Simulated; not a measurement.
Reaction (ligand exchange at a Ge–C bond): `[OH][GeH2][CH2][SiH](O)Cl` + `SS` → `[OH][GeH2][S]S` + `C[SiH](O)Cl`

Program: an electronic-structure code. Geometries: PBE0-D4/def2-TZVP. ΔE: electronic, gas phase. CBS: MP2 limit from def2 TZ/QZ plus the TZ coupled-cluster correction, frozen cores. This one scheme is used for every species. DFT in def2-TZVPP. For Ge outer-core shells are correlated without core-valence functions, which leaves a few kJ/mol of doubt a bond. Scalar relativity is left out up to krypton. One conformer a species, not always the lowest.

`[OH][GeH2][CH2][SiH](O)Cl`:

Z-matrix (Å, degrees):
```
Ge
C 1 1.940
O 1 1.805 2 101.8
H 1 1.540 2 113.9 3 -116.1
H 1 1.541 2 113.6 3 116.3
Si 2 1.866 1 113.7 3 -50.3
H 2 1.094 1 109.5 3 -173.4
H 2 1.094 1 107.3 3 70.3
H 3 0.959 1 114.8 2 174.5
O 6 1.625 2 111.2 1 41.6
Cl 6 2.057 2 108.6 1 161.9
H 6 1.480 2 111.0 1 -82.4
H 10 0.973 6 114.8 2 -10.4
```

`SS`:

```xyz
4

S    -0.533   -0.989    0.055
S    -0.158    0.883   -0.679
H     0.736   -1.434    0.133
H    -0.045    1.540    0.491
```

`[OH][GeH2][S]S`:

```xyz
8

O     1.195   -0.321    1.069
Ge    0.023    0.916    0.576
S    -0.422    0.706   -1.603
S    -1.096   -1.241   -1.531
H     0.791   -1.193    1.091
H     0.714    2.266    0.796
H    -1.287    0.722    1.356
H     0.082   -1.853   -1.754
```

`C[SiH](O)Cl`:

```xyz
9

C     0.035   -0.938    0.729
Si    0.225    0.682   -0.148
O    -1.136    1.165   -0.917
Cl    1.763    0.474   -1.511
H     0.958   -1.200    1.251
H    -0.773   -0.878    1.462
H    -0.194   -1.742    0.025
H     0.576    1.791    0.762
H    -1.454    0.644   -1.655
```

```json
{"level": "r2SCAN-D4", "ΔE (kJ/mol)": "-50.1", "difference from CCSD(T)/CBS": "-7.5"}
{"level": "ωB97X-V", "ΔE (kJ/mol)": "-44.3", "difference from CCSD(T)/CBS": "-1.7"}
{"level": "B2PLYP", "ΔE (kJ/mol)": "-48.7", "difference from CCSD(T)/CBS": "-6.1"}
{"level": "PBE", "ΔE (kJ/mol)": "-51.9", "difference from CCSD(T)/CBS": "-9.3"}
{"level": "r2SCAN", "ΔE (kJ/mol)": "-51.0", "difference from CCSD(T)/CBS": "-8.4"}
{"level": "CCSD/def2-TZVPP", "ΔE (kJ/mol)": "-40.8", "difference from CCSD(T)/CBS": "1.8"}
{"level": "CCSD(T)/def2-TZVPP", "ΔE (kJ/mol)": "-40.9", "difference from CCSD(T)/CBS": "1.7"}
{"level": "HF/CBS(def2)", "ΔE (kJ/mol)": "-54.1", "difference from CCSD(T)/CBS": "-11.5"}
{"level": "MP2/CBS(def2)", "ΔE (kJ/mol)": "-45.3", "difference from CCSD(T)/CBS": "-2.7"}
{"level": "CCSD/CBS(def2)", "ΔE (kJ/mol)": "-42.4", "difference from CCSD(T)/CBS": "0.2"}
{"level": "CCSD(T)/CBS", "ΔE (kJ/mol)": "-42.6", "difference from CCSD(T)/CBS": "0"}
```

Largest T1 diagnostic among the species: 0.012.

In def2-TZVPP, CCSD(T) changes the Hartree–Fock value by +13.0 kJ/mol (the triples alone add −0.1 kJ/mol) and MP2 changes it by +10.3 kJ/mol.

CCSD(T)/CBS has its own doubt, a few kJ/mol and more with outer-core shells, so smaller differences from it don't rank the levels.

Wall times of runs on species here (4 to 13 atoms): PBE0-D4/def2-TZVPP single point (4 runs), 0.65 to 4.5 s each on 2 to 4 threads, plus one NVIDIA H100 GPU for one of the runs; r2SCAN-D4/def2-TZVPP single point (4 runs), 1.5 to 7 s each on 2 to 4 threads, plus one NVIDIA H100 GPU for one of the runs; wB97X-V/def2-TZVPP single point (4 runs), 1.8 to 11 s each on 2 to 4 threads, plus one NVIDIA H100 GPU for one of the runs; PBE0-D4/def2-TZVP relaxation (4 runs), 4.2 to 74 s each on 2 to 4 threads, plus one NVIDIA H100 GPU for one of the runs; CCSD(T)/def2-TZVPP single point (4 runs), 2.1 s to 1.9 min each on 2 to 4 threads, plus one NVIDIA H100 GPU for one of the runs; PBE0-D4/def2-TZVP vibrational analysis (3 runs), 11 s to 2.5 min each on 2 to 4 threads. They ran on AMD EPYC 7R13 or Arm Neoverse V2 (where recorded). Some hosts and some GPUs were shared, and the program was a development build.
